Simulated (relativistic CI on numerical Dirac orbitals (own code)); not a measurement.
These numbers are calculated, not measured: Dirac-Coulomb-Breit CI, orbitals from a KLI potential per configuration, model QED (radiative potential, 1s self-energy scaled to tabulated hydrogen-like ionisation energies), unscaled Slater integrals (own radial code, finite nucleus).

The strongest absorption lines from the ground level of an ion, among the configurations computed and to levels below about 641 eV (vacuum wavelength in nm, gf): 2.5423 (1.9), 2.5441 (2.4), 3.0538 (6.6), 3.1984 (2.1), 4.9396 (7.9), 5.5797 (2.1), 5.7097 (3.8), 5.8380 (2.4).

(1) Which ion is it?
A. Fl XLVI
B. Og L
C. Ds XL
D. Ds XLII

## Answers

(1) D. Ds XLII has 69 electrons and the ground level 5s2 5p6 5d 2D_3/2; the strongest line goes to 5s2 5p6 5f 2F°_5/2. The pattern of lines fixes the number of electrons, and along that sequence the line energies rise steadily with the charge (about as its square where n changes within one kind of shell, about linearly where n is kept but much faster in heavy ions where fine structure, which grows about as Z⁴, sets the gap, and irregularly where shells cross), which fixes Z. Configurations outside the model, such as inner-shell arrays, can give stronger lines. At this charge energies of transitions that change n are usually good to better than 1 %, and those within a shell (Δn = 0) to a few per cent.

LS names give the leading component of a level, which can be under half, so a name can repeat, a term be missing and a line seem to break the LS rules.

Timing: the run behind this took 1.7 s of wall time on one thread of Arm Neoverse V2. The host was shared, so the time is rough.
